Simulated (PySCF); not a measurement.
## `F[C@H]1[C@@H](Br)[C@@H]1C(Cl)Cl`, C$_{4}$H$_{4}$BrCl$_{2}$F

Geometry:
| atom | x (Å) | y (Å) | z (Å) |
| --- | --- | --- | --- |
| F1 | -0.834 | -1.899 | -1.223 |
| C2 | -0.365 | -0.654 | -0.989 |
| C3 | -1.213 | 0.318 | -0.231 |
| Br4 | -2.947 | -0.195 | 0.397 |
| C5 | -0.004 | -0.298 | 0.424 |
| C6 | 1.223 | 0.508 | 0.745 |
| Cl7 | 2.661 | -0.554 | 0.695 |
| Cl8 | 1.452 | 1.848 | -0.402 |
| H9 | 0.235 | -0.304 | -1.821 |
| H10 | -1.187 | 1.358 | -0.523 |
| H11 | -0.201 | -1.072 | 1.158 |
| H12 | 1.179 | 0.944 | 1.745 |

Level of theory: TDDFT CAM-B3LYP/def2-SVPD circular dichroism and optical rotation, one conformer, gas phase (PySCF 2.14.0). Geometry: GFN2-xTB.

The molecule is flexible and this is one conformer; a measurement averages over conformers. The calculation is non-relativistic, which matters for the atoms heavier than Zn.

Stereocentres: C2 R, C3 S, C5 S.

Task: Give the optical rotatory dispersion at 633, 589.3, 546, 436, 405, 365, 355 nm.

Result: [α] in deg dm⁻¹ (g/mL)⁻¹:
| λ (nm) | origin-invariant length gauge | modified velocity gauge | length gauge (centre of mass) | isotropic polarisability (au) |
| --- | --- | --- | --- | --- |
| 633 | -18.7 | -28.5 | -19.8 | 97.3 |
| 589.3 | -21.5 | -33.0 | -22.9 | 97.6 |
| 546 | -25.0 | -38.5 | -26.6 | 98.0 |
| 436 | -38.4 | -60.9 | -41.1 | 99.8 |
| 405 | -43.9 | -70.6 | -47.1 | 100.6 |
| 365 | -52.3 | -86.8 | -56.5 | 102.1 |
| 355 | -54.7 | -91.6 | -59.1 | 102.5 |

Task: And for the mirror image at 589.3 nm?

Result: +21.5 deg dm⁻¹ (g/mL)⁻¹ (origin-invariant length gauge): the same size and the opposite sign.

Task: What is the molar rotation [Φ] = [α]·M/100 of the geometry above at 589.3 nm?

Result: With M = 221.88 g/mol, -47.8 deg cm² dmol⁻¹ (origin-invariant length gauge).

The first excitation lies at 5.82 eV (213 nm) with R = -2.3 × 10⁻⁴⁰ esu² cm² (velocity form).

Cost: the PySCF run behind this (12 atoms in its input) took 2.2 min of wall time on one thread of Arm Neoverse V2, with a peak memory of 1.2 GiB. The host was shared with other jobs.
